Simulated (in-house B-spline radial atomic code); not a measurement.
Values are calculated unless marked as measured or tabulated.
**C6 from the polarisability at imaginary frequency: Ra2+**

PBE linear response of the closed shell [Xe] 4f14 5d10 6s2 6p6, from a B-spline radial code for spherical atoms; scalar-relativistic (spin-free one-electron X2C), finite nucleus, no spin-orbit coupling; shells from n = 4 respond.

The dispersion coefficient of two like species is C6 = (3/π) ∫ α(iu)² du from 0 to ∞.

```json
{"u (hartree)": "0", "α(iu) (bohr³)": "13.75"}
{"u (hartree)": "0.156", "α(iu) (bohr³)": "13.23"}
{"u (hartree)": "0.364", "α(iu) (bohr³)": "11.35"}
{"u (hartree)": "0.624", "α(iu) (bohr³)": "8.652"}
{"u (hartree)": "1.04", "α(iu) (bohr³)": "5.549"}
{"u (hartree)": "1.56", "α(iu) (bohr³)": "3.513"}
{"u (hartree)": "2.34", "α(iu) (bohr³)": "2.116"}
{"u (hartree)": "3.64", "α(iu) (bohr³)": "1.172"}
{"u (hartree)": "5.2", "α(iu) (bohr³)": "0.701"}
{"u (hartree)": "7.79", "α(iu) (bohr³)": "0.3779"}
{"u (hartree)": "13", "α(iu) (bohr³)": "0.1686"}
{"u (hartree)": "26", "α(iu) (bohr³)": "0.05635"}
```

(1) Fit one oscillator, α(iu) = α(0)/(1 + u²/ω²), through u = 1.56 and estimate C6.

(2) How does that compare with the full integral?

## Answers

(1) From α(0)/α(iu) − 1 = 13.75/3.513 − 1 = 2.9140, ω = u/√2.9140 = 0.9139 hartree (24.9 eV). London's formula gives C6 = (3/4) α(0)² ω = 0.75 × 13.75² × 0.9139 = 129.6 hartree·bohr⁶, and the oscillator holds f = α(0) ω² = 11.48 electrons, of a sum of oscillator strengths of 65.7.

(2) The program's quadrature over all excitations gives C6 = 123.3, so the single oscillator is off by +5.1 %. At the last point the fit gives α = 0.017 against 0.0564: higher excitations, and deeper shells where there are any, keep the true curve higher at large u.

Run time: the run behind this needed 3.7 s of wall time on one thread of Intel Xeon Platinum 8559C (Emerald Rapids). The host was shared with other jobs, which can slow a run.
